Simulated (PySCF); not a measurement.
Several orderings of computed values.

Species are written as SMILES; each is one conformer at its optimised geometry, gas phase, non-relativistic unless stated. Electronic properties by PySCF.

The conformers computed, where there is a choice (atom-mapped SMILES and torsion angles):
- `[CH2:1]=[CH:2][c:3]1[cH:4][s:5][c:6]([S:7](=[O:8])(=[O:9])[Cl:10])[cH:11]1`: C1–C2–C3–C4 177°, S5–C6–S7–O8 -160°
- `[CH3:1][O:2][C:3](=[O:4])/[CH:5]=[CH:6]\[SiH:7]([CH3:8])[CH3:9]`: C1–O2–C3–O4 1°, O2–C3–C5–C6 177°, C5–C6–Si7–C8 -172°
- `[CH2:1]=[CH:2][CH2:3][P@:4](=[O:5])([OH:6])[c:7]1[cH:8][cH:9][s:10][cH:11]1`: C1–C2–C3–P4 103°, C2–C3–P4–O5 175°, C3–P4–C7–C8 -106°, H–O6–P4–C3 136°
- `[CH2:1]=[CH:2][C@@H:3]1[CH2:4][O:5][C+:6]([C@H:7]([CH3:8])[F:9])[O:10]1`: C1–C2–C3–C4 118°, O5–C6–C7–C8 -58°
- `[CH2:1]=[CH:2][C@@H:3]([CH3:4])[C@H:5]([CH3:6])[CH2:7][NH2:8]`: C1–C2–C3–C4 114°, C2–C3–C5–C6 -178°, C3–C5–C7–N8 -175°, H–N8–C7–C5 -177°, H–N8–C7–C5 64°
- `[CH3:1]/[N:2]=[CH:3]\[CH2:4][C:5]([CH3:6])([CH3:7])[CH3:8]`: N2–C3–C4–C5 106°, C3–C4–C5–C6 -62°
- `[CH2:1]=[CH:2][CH2:3][P@:4](=[O:5])([OH:6])[c:7]1[cH:8][cH:9][cH:10][s:11]1`: C1–C2–C3–P4 -108°, C2–C3–P4–O5 -65°, C3–P4–C7–C8 -128°, H–O6–P4–C3 137°

The conformers of `COC1=C(C)[P@H](=O)CC1` and `FC1=C(OC(F)(F)F)C[SiH2]C1` aren't listed.

(1) Rank by HOMO energy, highest first (PBE0/pcSseg-1 at GFN2-xTB geometries).
A. `C=Cc1csc(S(=O)(=O)Cl)c1`
B. `C=C[C@@H]1CO[C+]([C@H](C)F)O1`
C. `COC1=C(C)[P@H](=O)CC1`
D. `COC(=O)/C=C\[SiH](C)C`
E. `CC1=CC=CC2=C(F)N=NN12`
F. `C=CC[P@](=O)(O)c1ccsc1`

(2) Rank by dipole moment, lowest first (PBE0/pcSseg-1 at GFN2-xTB geometries).
A. `C=C[C@@H](C)[C@H](C)CN`
B. `CC(C)(C/C=N\C)C`
C. `Cc1cccc2c(F)nnn12`
D. `c1c(ccs1)[P@](CC=C)(O)=O`

(3) By how much do the two ends of that ranking differ?

(4) Rank by HOMO–LUMO gap, highest first (PBE0/pcSseg-1 at GFN2-xTB geometries).
A. `n12nnc(c1cccc2C)F`
B. `COC1=C(C)[P@H](=O)CC1`
C. `C=C[C@@H](C)[C@H](C)CN`
D. `C=CC[P@](=O)(O)C1=CC=CS1`
E. `C=CC[P@](=O)(O)c1ccsc1`
F. `C=C[C@@H]1CO[C+]([C@H](C)F)O1`
G. `FC1=C(OC(F)(F)F)C[SiH2]C1`

(5) Rank by smallest rotational constant, highest first (GFN2-xTB).
A. `C=CC[P@](=O)(O)c1ccsc1`
B. `C=C[C@@H](C)[C@H](C)CN`
C. `COC(=O)/C=C\[SiH](C)C`
D. `C=CC1=CSC(S(=O)(=O)Cl)=C1`
E. `CC1=CC=CC2=C(F)N=NN12`

(6) By how much do the two ends of that ranking differ?

Results:

(1) E (-6.48 eV), C (-6.65 eV), F (-7.17 eV), A (-7.31 eV), D (-7.89 eV), B (-12.17 eV).

(2) A (1.11 D), B (1.90 D), D (2.45 D), C (5.27 D).

(3) By 4.16 D, between `Cc1cccc2c(F)nnn12` and `C=C[C@@H](C)[C@H](C)CN`.

(4) G (7.50 eV), C (7.07 eV), B (6.76 eV), E (6.27 eV), D (6.14 eV), F (5.49 eV), A (5.02 eV).

(5) B (0.998 GHz), E (0.708 GHz), C (0.629 GHz), A (0.527 GHz), D (0.420 GHz).

(6) By 0.578 GHz, between `C=C[C@@H](C)[C@H](C)CN` and `C=Cc1csc(S(=O)(=O)Cl)c1`.

Run times: 10 timed runs behind this (PBE0/pcSseg-1 NMR shielding; inputs of 16 to 23 atoms) needed 38 s to 3.2 min of wall time each (median 47 s), on one thread of various AMD EPYC, Arm Neoverse and Intel Xeon processors (where recorded). Some hosts were shared, so the times are rough.
